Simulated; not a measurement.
Task: Species: the californium ion Cf2+. Configuration: [Rn] 5f10. Method: Dirac Kohn-Sham, PBE, spin-unpolarised, spherical densities, finite nucleus; open shells are shared between the two j in proportion to 2j + 1; Fermi nuclear charge, rms radius 5.84 fm (estimated from 0.836 A^(1/3) + 0.57 fm); computed with a radial shooting solver on a logarithmic mesh with Libxc functionals. Some entries of the table are withheld. Estimate them.

| orbital | occ. | eigenvalue (Ry) | <r> (bohr) |
|---|---|---|---|
| 1s1/2 | 2 | -9931.214 | 0.01240 |
| 2s1/2 | 2 | (1) | 0.05117 |
| 2p1/2 | 2 | -1840.365 | 0.04100 |
| 2p3/2 | 4 | -1453.335 | 0.05208 |
| 3s1/2 | 2 | -490.2863 | 0.1336 |
| 3p1/2 | 2 | (2) | 0.1250 |
| 3p3/2 | 4 | (3) | 0.1448 |
| 3d3/2 | 4 | -325.8631 | 0.1244 |
| 3d5/2 | 6 | -308.1773 | 0.1301 |
| 4s1/2 | 2 | -130.0981 | 0.2887 |
| 4p1/2 | 2 | -116.8498 | 0.2858 |
| 4p3/2 | 4 | -92.47300 | 0.3239 |
| 4d3/2 | 4 | -71.44925 | (4) |
| 4d5/2 | 6 | -67.07343 | (5) |
| 4f5/2 | 6 | -39.37664 | 0.3132 |
| 4f7/2 | 8 | -38.17745 | 0.3185 |
| 5s1/2 | 2 | -30.38173 | 0.5902 |
| 5p1/2 | 2 | (6) | 0.6090 |
| 5p3/2 | 4 | (7) | 0.6896 |
| 5d3/2 | 4 | -10.84308 | 0.7582 |
| 5d5/2 | 6 | -9.92326 | 0.7861 |
| 6s1/2 | 2 | -5.15060 | 1.306 |
| 6p1/2 | 2 | -3.56030 | (8) |
| 6p3/2 | 4 | -2.60571 | (9) |
| 5f5/2 | 4.28571 | -1.40190 | 1.164 |
| 5f7/2 | 5.71429 | -1.28224 | 1.207 |

Result: 
(1) 2s1/2 eigenvalue (Ry): -1901.602
(2) 3p1/2 eigenvalue (Ry): -461.7246
(3) 3p3/2 eigenvalue (Ry): -371.0782
(4) 4d3/2 <r> (bohr): 0.3182
(5) 4d5/2 <r> (bohr): 0.3293
(6) 5p1/2 eigenvalue (Ry): -24.97294
(7) 5p3/2 eigenvalue (Ry): -18.78283
(8) 6p1/2 <r> (bohr): 1.457
(9) 6p3/2 <r> (bohr): 1.722

Cost: the run behind this needed 0.27 s (wall time) on one thread (processor not recorded).
